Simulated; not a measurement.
The sulfur ion S0.75+, configuration [Ne] 3s2 3p(up 1.75, down 1.5) (fractional occupations, a model configuration). Calculated with a radial shooting solver on a logarithmic mesh with Libxc functionals: non-relativistic Kohn-Sham, LDA (Slater exchange, Perdew-Wang correlation), spin-polarised, spherical densities, point nucleus.

Normalised radial functions P(r) = r R(r), r in bohr:

| r | 2s down | 2p down | 3s down |
|---|---|---|---|
| 0.007321 | 0.2216 | 0.0065 | 0.0720 |
| 0.008321 | 0.2478 | 0.0084 | 0.0805 |
| 0.009382 | 0.2745 | 0.0106 | 0.0892 |
| 0.01058 | 0.3035 | 0.0133 | 0.0986 |
| 0.01193 | 0.3346 | 0.0168 | 0.1087 |
| 0.01345 | 0.3678 | 0.0210 | 0.1195 |
| 0.01528 | 0.4053 | 0.0268 | 0.1316 |
| 0.01723 | 0.4421 | 0.0336 | 0.1436 |
| 0.01943 | 0.4802 | 0.0419 | 0.1559 |
| 0.02191 | 0.5188 | 0.0523 | 0.1684 |
| 0.0249 | 0.5597 | 0.0660 | 0.1816 |
| 0.02807 | 0.5967 | 0.0818 | 0.1935 |
| 0.03165 | 0.6309 | 0.1012 | 0.2044 |
| 0.03569 | 0.6608 | 0.1247 | 0.2139 |
| 0.04024 | 0.6843 | 0.1530 | 0.2213 |
| 0.04573 | 0.6997 | 0.1896 | 0.2259 |
| 0.05156 | 0.7024 | 0.2306 | 0.2262 |
| 0.05814 | 0.6907 | 0.2790 | 0.2217 |
| 0.06555 | 0.6615 | 0.3355 | 0.2114 |
| 0.07391 | 0.6118 | 0.4009 | 0.1942 |
| 0.084 | 0.5330 | 0.4808 | 0.1671 |
| 0.09471 | 0.4326 | 0.5654 | 0.1329 |
| 0.1068 | 0.3050 | 0.6590 | 0.0897 |
| 0.1204 | 0.1503 | 0.7604 | 0.0376 |
| 0.1357 | -0.0299 | 0.8678 | -0.0228 |
| 0.1543 | -0.2458 | 0.9859 | -0.0944 |
| 0.174 | -0.4638 | 1.0959 | -0.1656 |
| 0.1961 | -0.6880 | 1.2003 | -0.2370 |
| 0.2211 | -0.9073 | 1.2936 | -0.3041 |
| 0.2493 | -1.1092 | 1.3696 | -0.3613 |
| 0.2834 | -1.2904 | 1.4248 | -0.4045 |
| 0.3195 | -1.4152 | 1.4465 | -0.4219 |
| 0.3602 | -1.4863 | 1.4350 | -0.4115 |
| 0.4062 | -1.4977 | 1.3883 | -0.3693 |
| 0.458 | -1.4486 | 1.3068 | -0.2932 |
| 0.5205 | -1.3352 | 1.1853 | -0.1758 |
| 0.5869 | -1.1824 | 1.0455 | -0.0363 |
| 0.6617 | -0.9999 | 0.8895 | 0.1240 |
| 0.746 | -0.8048 | 0.7271 | 0.2944 |
| 0.8412 | -0.6141 | 0.5689 | 0.4620 |
| 0.956 | -0.4317 | 0.4151 | 0.6223 |
| 1.078 | -0.2905 | 0.2923 | 0.7418 |
| 1.215 | -0.1823 | 0.1939 | 0.8207 |
| 1.37 | -0.1059 | 0.1204 | 0.8527 |
| 1.557 | -0.0539 | 0.0667 | 0.8342 |
| 1.756 | -0.0259 | 0.0352 | 0.7725 |
| 1.98 | -0.0112 | 0.0170 | 0.6780 |
| 2.232 | -0.0043 | 0.0074 | 0.5635 |
| 2.517 | -0.0014 | 0.0028 | 0.4424 |
| 2.861 | -0.0004 | 0.0009 | 0.3198 |
| 3.225 | -0.0001 | 0.0003 | 0.2205 |
| 3.637 | 0.0000 | 0.0001 | 0.1416 |
| 4.1 | 0.0000 | 0.0000 | 0.0840 |
| 4.623 | 0.0000 | 0.0000 | 0.0457 |
| 5.254 | 0.0000 | 0.0000 | 0.0215 |
| 5.924 | 0.0000 | 0.0000 | 0.0095 |
| 6.679 | 0.0000 | 0.0000 | 0.0037 |

2s down: eigenvalue -218.06 eV, 1 radial node at r = 0.133 bohr, <r> = 0.483 bohr, 90 % of the charge inside 0.757 bohr. 2p down: eigenvalue -165.05 eV, 0 radial nodes, <r> = 0.444 bohr, 90 % of the charge inside 0.740 bohr. 3s down: eigenvalue -24.652 eV, 2 radial nodes at r = 0.130, 0.604 bohr, <r> = 1.66 bohr, 90 % of the charge inside 2.51 bohr.

Cost: the calculation behind this needed 0.14 s on one thread (processor not recorded).
